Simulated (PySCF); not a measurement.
## Spinor energies of Ra⁸⁵⁺ (radium, charge +85)

Start: [He] 2s1; 2s1/2 filled at m_j = +1/2. Calculated with PySCF 2.14 in an uncontracted even-tempered set (16 s from 84 bohr⁻², ratio 2.4; 13 p from 110 bohr⁻², ratio 2.4; 5 d from 340 bohr⁻², ratio 2.6; 4 f from 500 bohr⁻², ratio 2.6): generalised Hartree-Fock with the X2C-1e Hamiltonian and a Gaussian nucleus; one run each with spin-orbit coupling (SO) switched off, then screened by Boettger's factors.

```tsv
spinor shell	electrons	ε, spin-free (eV)	ε, screened SO (eV)	weight of nominal j (screened SO)	rms radius, screened SO (bohr)
1s1/2	2	-116616.8	-116616.8	1.000	0.0162
2s1/2	1	-29529.2	-29529.2	1.000	0.0633
```

```tsv
quantity	spin-free	screened SO
E (hartree)	-9771.38312	-9771.38312
M_J	1/2	1/2
⟨J²⟩	0.750	0.750
⟨L²⟩	0.000	0.000
⟨S²⟩	0.750	0.750
```

Each row is a mean over spinors that exchange with the open shell spreads, by up to 100.32 eV (1s1/2).

Breit and QED terms are absent; they matter most for the inner s and p1/2 levels.

Densities and radii are taken from the X2C orbitals without a picture-change correction, which distorts them close to the nucleus.

Without spin-orbit coupling the j labels of p, d and f shells carry no meaning; the spin-free column gives the mean over the occupied spinors of each nl shell.
